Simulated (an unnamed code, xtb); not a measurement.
Molecule: CdF, charge 0, multiplicity 2. The spin state was set by rule; other spins were not relaxed. SMILES: [F][Cd]

Atoms: Cd1, F2. Bonds: Cd1-F2.

Optimised bond lengths (Å) and angles (degrees) at several levels: GFN-FF with xtb; GFN2-xTB with xtb; SVWN5/def2-TZVP with the unnamed code; PBE/def2-TZVP with the unnamed code; B3LYP-D3(BJ)/def2-TZVP with the unnamed code.

```csv
coordinate,GFN-FF,GFN2-xTB,SVWN5/def2-TZVP,PBE/def2-TZVP,B3LYP-D3(BJ)/def2-TZVP
Cd1-F2,1.952,2.124,1.982,2.028,2.020
```
